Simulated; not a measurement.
Values are calculated unless marked as measured or tabulated.
Species: Es2+. Configuration: [Rn] 5f8 6d1 7s2 (not the ground configuration). Level of theory: scalar-relativistic Kohn-Sham, PBE, spin-unpolarised, spherical densities, finite nucleus; Fermi nuclear charge, rms radius 5.85 fm (estimated from 0.836 A^(1/3) + 0.57 fm) (a radial shooting solver on a logarithmic mesh with Libxc functionals).

Normalised radial functions P(r) = r R(r), r in bohr:

```
   r/bohr * 6s, o 6p (the largest magnitude, 1.09, reaches the edge; | marks zero, & curves that meet)
 0.001761                             o  *
  0.00205                             o  *
 0.002406                             o  *
 0.002801                             o   *
 0.003287                             o   *
 0.003827                             |o  *
 0.004455                             |o  *
 0.005228                             |o  *
 0.006086                             |o  *
 0.007142                             | o*
 0.008314                             | o*
 0.009757                             | &
  0.01136                             |* o
  0.01333                             *  o
  0.01552                            *|   o
  0.01821                           * |   o
   0.0212                         *   |   o
  0.02488                        *    |    o
  0.02896                        *    |    o
  0.03372                       *     |   o
  0.03957                        *    |  o
  0.04606                          *  | o
  0.05405                            *o
  0.06293                           o | *
  0.07385                         o   |    *
  0.08597                       o     |      *
   0.1009                       o     |       *
   0.1174                        o    |     *
   0.1378                          o  | *
   0.1604                         *   |o
   0.1868                     *       |    o
   0.2192                  *          |       o
   0.2552                    *        |        o
   0.2995                          *  |     o
   0.3486                             o    *
   0.4091                      o      |            *
   0.4763                 o           |              *
   0.5589                o            |           *
   0.6507                    o        | *
   0.7635                   *         o
   0.8889         *                   |        o
    1.043   *                         |                 o
    1.214  *                          |                      o
    1.414      *                      |                       o
    1.659            *                |                     o
    1.931                  *          |                o
    2.266                       *     |           o
    2.639                          *  |      o
    3.096                            *|   o
    3.605                             * o
     4.23                             *o
    4.924                             &
    5.779                             &
    6.728                             &
    7.895                             &
    9.191                             &
```

6s: eigenvalue -87.767 eV, 5 radial nodes at r = 0.0134, 0.0561, 0.145, 0.316, 0.673 bohr, <r> = 1.24 bohr, 90 % of the charge inside 1.75 bohr. 6p: eigenvalue -51.120 eV, 4 radial nodes at r = 0.0539, 0.153, 0.347, 0.768 bohr, <r> = 1.52 bohr, 90 % of the charge inside 2.18 bohr.

Timing: the run behind this took 0.24 s of wall time on one thread (processor not recorded).
